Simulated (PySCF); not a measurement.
Stretching HAt

Set-up: H def2-SVP, At def2-SVP with ECP60; scalar-relativistic core potentials (PySCF 2.14). Energies in eV from H + At in their ground configurations at the same level. State: ¹Σ⁺ (singlet), closed shell.

All columns are revPBE. A positive dipole means H(−)At(+).

| R (Å) | E (eV) | μ (D) | Mulliken charge on H (basis-dependent) | HOMO (eV) | LUMO (eV) | Mayer bond order | ⟨S²⟩ |
| --- | --- | --- | --- | --- | --- | --- | --- |
| 1.469 | -2.226 | -0.28 | -0.01 | -6.27 | -0.35 | 1.02 | 0.00 |
| 1.537 | -2.629 | -0.23 | 0.02 | -6.25 | -0.76 | 1.01 | 0.00 |
| 1.605 | -2.867 | -0.18 | 0.04 | -6.24 | -1.17 | 1.00 | 0.00 |
| 1.657 | -2.962 | -0.15 | 0.05 | -6.23 | -1.47 | 1.00 | 0.00 |
| 1.708 | -3.001 | -0.13 | 0.05 | -6.23 | -1.77 | 1.00 | 0.00 |
| 1.759 | -2.995 | -0.10 | 0.06 | -6.22 | -2.05 | 0.99 | 0.00 |
| 1.828 | -2.932 | -0.07 | 0.06 | -6.22 | -2.42 | 0.99 | 0.00 |
| 1.913 | -2.788 | -0.04 | 0.07 | -6.22 | -2.85 | 0.99 | 0.00 |
| 2.015 | -2.553 | -0.02 | 0.06 | -6.22 | -3.33 | 0.99 | 0.00 |
| 2.152 | -2.182 | 0.01 | 0.06 | -6.23 | -3.90 | 0.99 | 0.00 |

A fit through these points gives, at Re = 1.725 Å, μ = -0.12 D and dμ/dR = 0.484 D/Å; the reduced mass is 1.003 u.

Q: How strong is the fundamental in the double-harmonic approximation, I = 42.26·(dμ/dR)²/μred km/mol?

A: I = 42.26·(0.484)²/1.003 = 9.87 km/mol at revPBE.

These are scalar-relativistic numbers at best; spin–orbit coupling would shift them, the dissociation energy most.
